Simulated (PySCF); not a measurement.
A single-point calculation

At(CH3)2Cl (singlet). PySCF 2.14.0, RKS BP86, At def2-SVP with ECP60, C def2-SVP, H def2-SVP, Cl def2-SVP; non-relativistic Hamiltonian with scalar-relativistic core potentials where named; density fitting; no spin-orbit coupling. Purpose: all atoms moved at random, sigma 0.06 A.

```python
mol = gto.M(atom='''
At    -0.25615     0.31955     0.00920
C      2.12044     0.30504    -0.33166
H      2.13964     0.75607    -1.26450
H      2.41644     1.07478     0.60384
H      2.20440    -0.62435    -0.00696
C     -0.27446     2.83873    -0.37341
H      0.06242     2.92028    -1.39702
H     -1.41548     2.90456    -0.41473
H      0.29119     3.12201     0.39378
Cl     0.23697    -2.41598     0.40904''',
    basis={'At': 'def2-SVP', 'C': 'def2-SVP', 'H': 'def2-SVP', 'Cl': 'def2-SVP'},
    ecp={'At': 'def2-SVP'},
    charge=0, spin=0)
mf = dft.RKS(mol, xc='B88,P86')
mf.grids.atom_grid = (50, 194)
mf = mf.density_fit()  # fitting sets: At def2-universal-JKFIT, C def2-universal-JKFIT, H def2-universal-JKFIT, Cl def2-universal-JKFIT
mf.conv_tol = 1e-08; mf.max_cycle = 55
mf.kernel(dm0)  # dm0: converged density of the relaxed state
mf.nuc_grad_method().kernel()
```

Run from Python with OMP_NUM_THREADS=2; the lines above give its settings. Where DIIS fails, smearing, a level shift and second-order steps follow.
It took 3.6 s on 2 threads of Arm Neoverse V2, on a shared host, from an already converged density.

**Question.** Where do the frontier levels lie, over both spins?

**Answer.** HOMO -5.22 eV, LUMO -3.43 eV. 

**Question.** What are the Mulliken charges and spins?

**Answer.** 
| atom | charge (e) | spin (e) |
| --- | --- | --- |
| At1 | 0.368 | 0.000 |
| C2 | -0.151 | 0.000 |
| H3 | 0.113 | 0.000 |
| H4 | 0.112 | 0.000 |
| H5 | 0.069 | 0.000 |
| C6 | -0.309 | 0.000 |
| H7 | 0.084 | 0.000 |
| H8 | 0.091 | 0.000 |
| H9 | 0.077 | 0.000 |
| Cl10 | -0.454 | 0.000 |

**Question.** What forces act on the atoms (eV/Å)?

**Answer.** 
```
At   0.52  0.22 -0.15
C   -1.55  6.68  4.28
H    0.68  0.50 -2.48
H   -0.39 -1.77 -2.55
H    0.89 -5.36  0.81
C   -4.48 -3.27 -3.70
H    0.72  0.31 -0.54
H    1.23  0.48  0.68
H    2.45  1.93  3.68
Cl  -0.08  0.30 -0.03
```
Forces carry noise of the integration grid, about 0.01 to 0.03 eV/Å.

**Question.** How does its energy compare with the relaxed singlet of charge +0 in vacuum?

**Answer.** It lies 1.436 eV higher.
